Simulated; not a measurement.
`N=C(Cl)Br` + H₂O → `N=C(O)Cl` + HBr at 600 K and 1 bar (formal hydrolysis of a C–Br bond).

Calculated with an electronic-structure code (gas phase, PBE0-D4/def2-TZVP geometries, no zero-point term in ΔE). CCSD(T)/CBS is the MP2 limit (def2-TZVPP, def2-QZVPP) plus CCSD(T) − MP2 in def2-TZVPP, frozen cores. This one scheme is used for every species. For Br outer-core shells are correlated without core-valence functions, which leaves a few kJ/mol of doubt a bond. Scalar relativity is left out up to krypton. One conformer a species, not always the lowest.

| species | CCSD(T)/CBS energy (Eh) | H − E (kJ/mol) | S (J/(mol·K)) |
| --- | --- | --- | --- |
| `N=C(Cl)Br` | -3126.42304 | 94.4 | 353.6 |
| H₂O | -76.37941 | 76.8 | 212.8 |
| `N=C(O)Cl` | -628.89533 | 134.5 | 334.5 |
| HBr | -2573.91920 | 33.5 | 219.1 |

H − E and S are ideal-gas, rigid-rotor, harmonic terms from PBE0-D4/def2-TZVP, for one conformer and one mirror image of each species. 1 Eh = 2625.50 kJ/mol, R = 8.31446 J/(mol·K).

**Question.** By hand: ΔE, ΔH, ΔS and ΔG.

**Answer.** ΔE = (-628.89533) + (-2573.91920) − (-3126.42304) − (-76.37941) = -0.01208 Eh = -31.7 kJ/mol. Δ(H − E) = 134.5 + 33.5 − 94.4 − 76.8 = -3.2, so ΔH = -34.9 kJ/mol. ΔS = 334.5 + 219.1 − 353.6 − 212.8 = -12.8 J/(mol·K). ΔG = -34.9 − 600 × (-12.8)/1000 = -27.2 kJ/mol.

**Question.** By hand: the equilibrium constant, and the temperature at which ΔG would vanish if ΔH and ΔS stayed fixed.

**Answer.** log₁₀ K = −ΔG/(RT ln 10) = 2.4. ΔG = 0 at ΔH/ΔS = 2727 K, far beyond where these terms or the molecules hold.

The number of gas molecules stays the same, so ΔS is small and ΔH decides. A doubt of 5 kJ/mol in ΔE shifts log₁₀ K by 0.4 here. Other conformers and mirror images would add mixing entropy, several J/(mol·K) or more a flexible species. These are equilibria of isolated gas molecules and say nothing of rates. Largest T1 diagnostic: 0.013 (customary marks: 0.02 for closed shells, 0.045 for open ones).

Wall times of runs on species here (2 to 6 atoms): PBE0-D4/def2-TZVPP single point (4 runs), 0.2 to 3.1 s each; CCSD(T)/def2-QZVPP single point (2 runs), 1.4 to 6.5 s each; PBE0-D4/def2-TZVP relaxation (4 runs), 0.8 to 30 s each; CCSD(T)/def2-TZVPP single point (4 runs), 0.3 to 30 s each; MP2/def2-QZVPP single point (2 runs), 10 to 17 s each; PBE0-D4/def2-TZVP vibrational analysis (4 runs), 0.8 to 58 s each. They ran on 2 threads of AMD EPYC 7R13 or Arm Neoverse V1 (where recorded). Some hosts were shared, and the program was a development build.
